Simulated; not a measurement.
All-electron atom: the cobalt ion Co3+ in [Ne] 3s1 3p6 3d6 4s1 (not the ground configuration). Calculated with a radial shooting solver on a logarithmic mesh with Libxc functionals: scalar-relativistic Kohn-Sham, BP86, spin-polarised, spherical densities, finite nucleus; open shells are filled with parallel spins first; Fermi nuclear charge, rms radius 3.7875 fm.

Local quantities along the radius. ELF = 1/(1 + alpha^2) is the electron localisation function; alpha = (tau - tau_W)/tau_unif compares the Pauli kinetic energy density with that of the uniform gas (summed over spins). tau is taken from the large components.

| r (bohr) | ELF | alpha |
|---|---|---|
| 0.00463 | 1.000 | 0.01889 |
| 0.006029 | 1.000 | 0.02071 |
| 0.007788 | 0.999 | 0.02343 |
| 0.01014 | 0.999 | 0.02779 |
| 0.01321 | 0.999 | 0.03485 |
| 0.01706 | 0.998 | 0.04643 |
| 0.02221 | 0.995 | 0.06815 |
| 0.02869 | 0.988 | 0.1099 |
| 0.03736 | 0.960 | 0.2044 |
| 0.04865 | 0.844 | 0.4299 |
| 0.06284 | 0.547 | 0.9092 |
| 0.08183 | 0.302 | 1.521 |
| 0.1057 | 0.343 | 1.384 |
| 0.1376 | 0.611 | 0.7976 |
| 0.1792 | 0.794 | 0.5089 |
| 0.2315 | 0.789 | 0.5166 |
| 0.3015 | 0.487 | 1.026 |
| 0.3894 | 0.204 | 1.975 |
| 0.5071 | 0.426 | 1.161 |
| 0.6603 | 0.721 | 0.6217 |
| 0.8529 | 0.732 | 0.6047 |
| 1.111 | 0.541 | 0.9213 |
| 1.435 | 0.269 | 1.647 |
| 1.868 | 0.229 | 1.833 |
| 2.432 | 0.456 | 1.092 |
| 3.142 | 0.667 | 0.7071 |
| 4.091 | 0.661 | 0.7160 |
| 5.285 | 0.397 | 1.233 |

On this mesh the ELF has minima near r = 0.093, 0.39, 1.6 bohr, which separate the shells, and maxima near 0.20 (0.81), 0.75 (0.75), 3.6 (0.69).

Self-consistent cycle (total energy in hartree, residual of the potential): 1: -1384.058445, 6e+00; 2: -1386.589123, 3e+00; 3: -1387.520312, 3e-01; 4: -1387.525748, 4e-01; 5: -1387.542910, 2e-02; 6: -1387.542975, 1e-03; 7: -1387.542973, 1e-04; 8: -1387.542973, 7e-05; 9: -1387.542973, 6e-05; 10: -1387.542973, 5e-05; 11: -1387.542973, 1e-05; 12: -1387.542973, 3e-06; 13: -1387.542973, 3e-06; 14: -1387.542973, 3e-07; 15: -1387.542973, 2e-07; 16: -1387.542973, 2e-07; 17: -1387.542973, 3e-08; 18: -1387.542973, 5e-08; 19: -1387.542973, 1e-08; 20: -1387.542973, 5e-09.

The run behind this took 0.37 s of wall time on one thread of Intel Xeon Platinum 8259CL. The host was shared with other jobs.
